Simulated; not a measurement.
System: CH$_{2}$N, charge 0, multiplicity 2. SMILES: [N][CH2]
Geometry: optimised at B3LYP-D3(BJ)/def2-TZVP.

Quantity: vertical electron affinity (to the singlet state of charge -1; a negative value means that the extra electron is unbound and the number depends on the basis; each state is the SCF solution reached for its spin; the UHF <S^2> is 0.93 for the doublet (pure: 0.75)), in eV. Cores are frozen in the correlated levels unless marked. Open shells are spin-unrestricted. No spin-orbit coupling. Non-relativistic. Anions need diffuse functions: aug- sets have them; def2-D sets add few. CBS(X,Y): correlation extrapolated as X^-3; Hartree-Fock from the larger set. [CCSD(T)-MP2]/basis is that difference in the basis named.

```
level                                                          program  vertical electron affinity (eV)  minus last row
-------------------------------------------------------------  -------  -------------------------------  --------------
SVWN5/def2-TZVPD                                               unnamed                             0.57            0.25
BHLYP/def2-TZVPD                                               unnamed                            -0.02           -0.34
wB97M-V/def2-TZVPD                                             unnamed                             0.26           -0.06
MP2/aug-cc-pVDZ                                                unnamed                             0.58            0.26
RI-MP2/CBS(def2-TZVPPD,def2-QZVPPD)                            unnamed                             0.81            0.49
CCSD/aug-cc-pVTZ                                               unnamed                             0.16           -0.16
CCSD/def2-TZVPPD                                               unnamed                             0.06           -0.26
CCSD(T)/def2-QZVPPD                                            unnamed                             0.28           -0.04
RI-MP2/CBS(def2-TZVPPD,def2-QZVPPD)+[CCSD(T)-MP2]/def2-TZVPPD  unnamed                             0.36            0.04
CCSD(T)/CBS(def2-TZVPPD,def2-QZVPPD)                           unnamed                             0.32            0.00
```
